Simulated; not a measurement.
Results of a calculation; reference values are marked as such.
Ionisation ladder of beryllium, from Be to Be3+. Each ion is in the ground configuration listed by NIST, and IE = E(next ion) - E(this ion), with E = 0 for the bare nucleus. Level of theory: non-relativistic Kohn-Sham, LDA (Slater exchange, Perdew-Wang correlation), spin-polarised, spherical densities, point nucleus; open shells are filled with parallel spins first (a radial shooting solver on a logarithmic mesh with Libxc functionals).

species  configuration  IE, Delta-SCF (eV)  -e(HOMO) (eV)   HOMO  <r> HOMO (bohr)  IE, NIST (eV)    kind  error (eV)
Be            [He] 2s2               9.029          5.599     2s             2.62          9.323    exp.      -0.294
Be+           [He] 2s1              18.253         14.299  2s up             2.26         18.211    exp.      +0.041
Be2+              [He]              151.91         130.78     1s            0.421         153.90  theory        -2.0
Be3+               1s1              213.92         190.06  1s up            0.381         217.72  theory        -3.8

Reference values: NIST Atomic Spectra Database (exp. = measured, semi-emp. = semi-empirical, theory = theoretical value adopted there). The ionisation energy per charge of the ion left behind rises most, in proportion, at Be2+ ([He]), from 9.126 to 50.637 eV.

Timing: 4 timed runs behind this took 0.05 to 5 s of wall time each, on one thread (processor not recorded).
